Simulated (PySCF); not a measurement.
Species: W(CNMe)(CO)5, C7H3NO5W (singlet state).
SMILES: `C[N+]#[C-]->[W](<-[C-]#[O+])(<-[C-]#[O+])(<-[C-]#[O+])(<-[C-]#[O+])<-[C-]#[O+]`

Theory: PySCF, TDDFT CAM-B3LYP/def2-SVPD, vertical, gas phase, core orbitals frozen in the response, def2 core potentials past Kr. Isolated species at its PBE0-D3(BJ)/def2-SVP geometry, gas phase. Spin–orbit coupling is left out.

**Question.** What does the calculation give for the low-lying excited states?

**Answer.** 

```tsv
state	E (eV)	λ (nm)	ν̃ (cm⁻¹)	f	main configurations (H = HOMO, L = LUMO)
S1	3.47	357.6	27970	0.0000	H→L+1 (49%), H-1→L+2 (48%)
S2	3.48	356.5	28050	0.0000	H-2→L (48%), H-1→L+1 (24%), H→L+2 (24%)
S3	3.56	348.7	28680	0.0036	H-1→L (53%), H-2→L+1 (27%), H→L (15%)
S4	3.56	348.6	28680	0.0037	H→L (53%), H-2→L+2 (27%), H-1→L (15%)
S5	3.67	338.0	29590	0.0000	H-2→L (51%), H-1→L+1 (23%), H→L+2 (22%)
S6	3.68	336.5	29720	0.0000	H-1→L+2 (47%), H→L+1 (46%)
S7	3.93	315.5	31700	0.030	H→L+2 (42%), H-1→L+1 (41%)
S8	4.12	300.6	33270	0.015	H→L+3 (53%), H-2→L+1 (30%), H-1→L (15%)
S9	4.13	300.6	33270	0.015	H-1→L+3 (53%), H-2→L+2 (30%), H→L (14%)
S10	4.26	291.3	34330	0.0000	H-2→L+3 (99%)
```

Triplets, Tamm–Dancoff:

```
state  E (eV)  λ (nm)  main configurations (H = HOMO, L = LUMO)
   T1    3.22   385.2                                 H→L (83%)
   T2    3.22   385.1                               H-1→L (83%)
   T3    3.33   372.8   H-1→L+1 (34%), H→L+2 (33%), H-2→L (28%)
   T4    3.41   363.9                H→L+1 (48%), H-1→L+2 (47%)
```

The lowest singlet comes at 358 nm (335 kJ/mol) in the ultraviolet; it is dark (f under 0.0005); its leading configuration is HOMO→LUMO+1 (49%). The most intense listed level is S7 at 3.93 eV (316 nm, f = 0.030), 0.46 eV above S1. S3/S4 and S8/S9 lie within about 0.01 eV of each other in each set. For S1 the Löwdin share of tungsten is 48% in HOMO and at most 11% in LUMO+1; for S7 the Löwdin share of tungsten is 48% in HOMO and at most 10% in LUMO+2. Of the 10 states listed, 3 reach f = 0.01 and 5 stay under 0.0005. Orbital energies (eV): HOMO-3 -12.05, HOMO-2 -7.64, HOMO-1 -7.41, HOMO -7.41, LUMO -0.53, LUMO+1 -0.39, LUMO+2 -0.39. Weighted by f, the mean energy of these states is 3.97 eV. No computed singlet lies in the visible range (380 to 750 nm); the lowest, at 358 nm, stands 0.20 eV above its violet end (3.26 eV); a Tamm–Dancoff triplet lies at 385 nm, without intensity as long as spin–orbit coupling is left out. Only the lowest 10 singlets were computed, as vertical energies without vibronic structure.

Timing: the TDDFT CAM-B3LYP/def2-SVPD run behind this (17 atoms in its input) took 2.3 min (wall time) on 2 threads of Intel Xeon Platinum 8488C, with a peak memory of 2.7 GiB. The host was shared, so the time is rough.
